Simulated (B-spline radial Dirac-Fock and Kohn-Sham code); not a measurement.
Compton profile of Fm⁶³⁺

System: fermium as Fm⁶³⁺, configuration [Kr] 4d1.

Calculated with a B-spline atomic structure program, using the impulse approximation on Dirac-Fock densities. pz is in atomic units of momentum; subshell profiles are per electron, for a selection of subshells; open shells are spread over both j values by their weights.

| pz | J total | J 2s1/2 | J 2p3/2 | J 3p1/2 | J 4d5/2 |
| --- | --- | --- | --- | --- | --- |
| 0 | 1.209 | 0.0234 | 0.0138 | 0.0292 | 0.0440 |
| 0.6 | 1.206 | 0.0234 | 0.0138 | 0.0292 | 0.0440 |
| 0.8 | 1.204 | 0.0234 | 0.0138 | 0.0292 | 0.0440 |
| 1 | 1.200 | 0.0233 | 0.0138 | 0.0292 | 0.0440 |
| 1.2 | 1.196 | 0.0233 | 0.0138 | 0.0292 | 0.0440 |
| 1.4 | 1.192 | 0.0233 | 0.0138 | 0.0292 | 0.0440 |
| 1.6 | 1.186 | 0.0233 | 0.0138 | 0.0292 | 0.0440 |
| 1.8 | 1.180 | 0.0232 | 0.0138 | 0.0292 | 0.0440 |
| 2 | 1.173 | 0.0232 | 0.0138 | 0.0292 | 0.0440 |
| 2.5 | 1.152 | 0.0231 | 0.0138 | 0.0292 | 0.0440 |
| 3 | 1.127 | 0.0229 | 0.0138 | 0.0291 | 0.0439 |
| 4 | 1.063 | 0.0225 | 0.0138 | 0.0290 | 0.0434 |
| 5 | 0.9866 | 0.0221 | 0.0138 | 0.0287 | 0.0423 |
| 7 | 0.8197 | 0.0209 | 0.0137 | 0.0274 | 0.0366 |
| 10 | 0.6193 | 0.0186 | 0.0136 | 0.0236 | 0.0213 |
| 15 | 0.4303 | 0.0141 | 0.0129 | 0.0142 | 0.00475 |
| 20 | 0.2893 | 0.00968 | 0.0116 | 0.00643 | 0.00290 |
| 30 | 0.1304 | 0.00364 | 0.00792 | 0.00131 | 0.00179 |
| 40 | 0.06769 | 0.00123 | 0.00463 | 0.00108 | 0.000575 |
| 60 | 0.02375 | 0.000546 | 0.00132 | 0.000669 | 5.19e-05 |
| 100 | 0.005976 | 0.000387 | 0.000121 | 0.000122 | 1.11e-06 |

J(0) = 1.209. The 4p3/2 subshell gives the largest part, 20 %.

Mean momentum ⟨p⟩ by subshell (a.u.): 1s1/2 132, 2s1/2 46.9, 2p1/2 60.3, 2p3/2 45.7, 3s1/2 23.3, 3p1/2 27.6, 3p3/2 23.3, 3d3/2 27.8, 3d5/2 26.6, 4s1/2 14.1, 4p1/2 15.9, 4p3/2 14.3, 4d3/2 16.2, 4d5/2 15.8.
